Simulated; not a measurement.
Np80+, configuration [Ne] 3s2 3p1.

All-electron calculation, non-relativistic Kohn-Sham, LDA (Slater exchange, Perdew-Wang correlation), spin-unpolarised, spherical densities, point nucleus; relativity is left out, which matters for an element this heavy. Program: a radial shooting solver on a logarithmic mesh with Libxc functionals.

Energy parts (eV):
part                      energy
total                 -480896.13
kinetic                480856.41
electron-nucleus      -990076.92
Hartree                 32729.22
exchange-correlation    -4404.84

Orbitals (lengths in bohr, moments of r in powers of bohr; <r^-3> diverges for s and p1/2; r(max) is where P^2 peaks):
| orbital | occ. | eigenvalue (eV) | <r^-3> | <r^2> | <r> | r(max) |
|---|---|---|---|---|---|---|
| 1s | 2 | -110267.8 | - | 0.0003530 | 0.01626 | 0.01080 |
| 2s | 2 | -25034.01 | - | 0.005267 | 0.06713 | 0.05802 |
| 2p | 6 | -24568.08 | 29840 | 0.003852 | 0.05654 | 0.04483 |
| 3s | 2 | -10594.33 | - | 0.02755 | 0.1558 | 0.1495 |
| 3p | 1 | -10421.25 | 8162 | 0.02461 | 0.1462 | 0.1391 |
| 3d | 0 | -10164.05 | 1514 | 0.01787 | 0.1248 | 0.1065 |
| 4s | 0 | -5810.430 | - | 0.08940 | 0.2820 | 0.2874 |

The highest occupied level is 3p at -10421.3 eV. The density falls to 0.001 e/bohr^3 at r = 0.45 bohr. For comparison, the ionisation energy in NIST's Atomic Spectra Database is 11930 eV (theoretical). In exact Kohn-Sham theory the highest level is minus the ionisation energy; the functional's error, spin-orbit coupling or QED terms that a run lacks, the filling of open shells and the uncertainty of a tabulated value can all part the two.

Beside tabulated values, note that spin-unpolarised runs miss the spin-polarisation part of the exchange energy of open shells.

The calculation behind this took 0.04 s on one thread (processor not recorded).
